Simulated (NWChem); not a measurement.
```csv
,SMILES,formula,geometry optimised at
A,C[B](Cl)[GeH3],CH6BClGe,PBE0/def2-SVP
B,F[SiH](F)S,SiH2SF2,B3LYP/6-31G* (spherical d)
C,F[SiH2]S[SiH2]Cl,Si2H4SClF,PBE0/def2-SVP
D,[F][Ba][SH],BaHSF,PBE0/def2-SVP
```

Q: Rank by dipole moment, lowest first, as NWChem gives it at M06/def2-SVP; def2 core potentials past Kr. Flexible species stand in one conformer each, which need not be the lowest.

A: C (0.29 D), A (1.29 D), B (2.11 D), D (8.42 D)
